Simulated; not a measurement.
Coupled-cluster diagnostics for W(C2H4)(CO)5 (C7H4O5W).

Geometry of the singlet (r2SCAN-D4/def2-SVP):

```xyz
17

W    -0.2884    0.4422    0.1064
C     0.6525   -1.8153    0.1644
C     1.2833   -1.1531   -0.8786
H     1.1492   -1.9259    1.1328
H    -0.1719   -2.5064   -0.0347
H     0.9638   -1.3144   -1.9124
H     2.2847   -0.7334   -0.7449
C    -1.3691    2.0993    0.5049
O    -1.9871    3.0470    0.7328
C    -1.7327   -0.2434   -1.1973
O    -2.5381   -0.6282   -1.9258
C     1.2063    1.0506    1.3916
O     2.0422    1.3886    2.1088
C     0.5867    1.5215   -1.4266
O     1.0587    2.1416   -2.2725
C    -1.2862   -0.4486    1.6849
O    -1.8537   -0.9219    2.5663
```

In the def2 sets W takes a core potential; there is no spin–orbit coupling. Correlated methods freeze 12 core orbitals; core or outer-core shells of W are correlated, in sets that lack core-valence functions.

Geometry of the charge 0 triplet (r2SCAN-D4/def2-SVP):

```xyz
17

W    -0.336   -0.488   -0.092
C     0.833    1.615   -0.601
C     0.245    1.787    0.642
H     1.897    1.377   -0.684
H     0.341    1.990   -1.504
H    -0.718    2.298    0.735
H     0.837    1.685    1.556
C    -0.242   -2.497    0.229
O    -0.166   -3.635    0.420
C    -2.042    0.237   -1.000
O    -3.080    0.359   -1.510
C     1.653   -0.867    0.904
O     2.451   -1.564    1.377
C    -1.270   -0.299    1.737
O    -1.803   -0.197    2.751
C     0.479   -0.808   -1.958
O     0.922   -0.990   -3.004
```

(1) Estimate the CCSD(T) correlation energy, the shares of MP2 and (T), T1 and the reference's ⟨S²⟩ for: charge 0, singlet, own geometry in def2-SVP; charge 0, triplet, own geometry in def2-SVP; and the rough time on 2 threads of AMD EPYC 7R13 on a shared host and a share (18 GiB) of an NVIDIA H100 80GB HBM3.

Answers

(1) 
| state | basis | correlation (eV) | MP2 share (%) | (T) share (%) | T1 | ⟨S²⟩ (pure) | wall time | remarks |
| --- | --- | --- | --- | --- | --- | --- | --- | --- |
| charge 0, singlet, own geometry | def2-SVP | -62.173 | 97.8 | 4.8 | 0.020 | 0.00 (0.00) | 8.5 s | test for broken spin undecided |
| charge 0, triplet, own geometry | def2-SVP | -61.650 | 96.8 | 4.7 | 0.023 | 2.05 (2.00) | 72 s | – |
Customary marks for T1 are 0.02 (closed shells), 0.045 (open shells) and about 0.05 (3d metals). T1 exceeds 0.02 in 2 of 2 rows and 0.045 in 0; the higher it lies, the less the single-reference result can be trusted.
